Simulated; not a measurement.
# Cost against result

Saddle point of CH₆Cl₂OSi, closed shell (SiH₂Cl₂ ([Cl][SiH2][Cl]) + CH₄O ([CH3][OH]) → CH₅ClOSi ([CH3][O][SiH2][Cl]) + HCl; bonds formed: Si1–O7, Cl2–H6; bonds broken: Si1–Cl2, H6–O7), PBE0-D4/def2-TZVP structure:

```xyz
11
angstrom
Si -0.6444 -0.2602 -1.1332
Cl 1.6684 0.3919 -1.9693
H -0.5505 -1.2356 -2.2277
H -1.7578 -0.7460 -0.2653
Cl -1.3173 1.6320 -1.5234
H 1.3592 -0.0387 -0.2728
O 0.5155 -0.4007 0.2286
C 0.2356 0.0842 1.5525
H -0.7722 -0.2346 1.8098
H 0.3048 1.1718 1.5706
H 0.9588 -0.3642 2.2303
```

Barriers are electronic and count from the start structure reached by relaxing down the imaginary mode.

Program: an electronic-structure code. Basis: as named in each row. Cores are frozen in the correlated methods. B3LYP uses VWN-RPA correlation. Extrapolation: Hartree–Fock as exp(−7.88 √X), correlation as X^−2.97.

Times are rough, for one single point on 8 threads of a shared host (Arm Neoverse V2).

The estimate by CCSD(T) at an estimated basis limit (MP2 extrapolated from triple and quadruple zeta, plus CCSD(T) − MP2 in triple zeta) is 19.10 kcal/mol.

```
      method       basis  time (s)  barrier (kcal/mol)  method less estimate
          HF      STO-3G   under 1               22.24                  3.14
      PBE-D4      STO-3G   under 1               -7.68                -26.78
       SPW92    def2-SVP   under 1                7.65                -11.45
    B3LYP-D4       6-31G   under 1               10.11                 -8.99
      PBE-D4    def2-SVP   under 1               15.82                 -3.29
     PBE0-D4    def2-SVP   under 1               18.01                 -1.10
       SPW92  def2-TZVPP         1                7.80                -11.30
      PBE-D4  def2-TZVPP         2               15.88                 -3.22
     BLYP-D4  def2-TZVPP         2               17.77                 -1.34
    BHLYP-D4  def2-TZVPP         2               21.00                  1.90
    B3LYP-D4  def2-TZVPP         2               19.00                 -0.10
     PBE0-D4  def2-TZVPP         2               17.66                 -1.44
CAM-B3LYP-D4  def2-TZVPP         2               18.83                 -0.28
   r2SCAN-D4  def2-TZVPP         3               16.79                 -2.31
     wB97M-V    def2-SVP         3               18.92                 -0.18
     CCSD(T)    def2-SVP         3               25.18                  6.08
  r2SCAN0-D4  def2-TZVPP         4               17.97                 -1.14
      B2PLYP  def2-TZVPP         4               19.90                  0.80
    PBE-QIDH  def2-TZVPP         4               18.60                 -0.50
  RPA on PBE  def2-TZVPP         4               21.04                  1.94
     wB97X-V  def2-TZVPP         5               19.79                  0.69
     wB97M-V  def2-TZVPP         6               18.70                 -0.41
      B97M-V  def2-TZVPP         6               20.07                  0.96
         MP2  def2-QZVPP        15               18.07                 -1.03
     CCSD(T)  def2-TZVPP       130               20.18                  1.08
```

All methods are single points on the PBE0-D4 structures; a negative value means that the method puts the saddle structure below the start.

T1 diagnostic: at most 0.011.

The step is the kind of ligand exchange by which a precursor binds to a hydroxyl group, or is hydrolysed, in atomic layer deposition of oxides.

Labels in which every atom is bracketed show which atoms are joined, not bond orders.
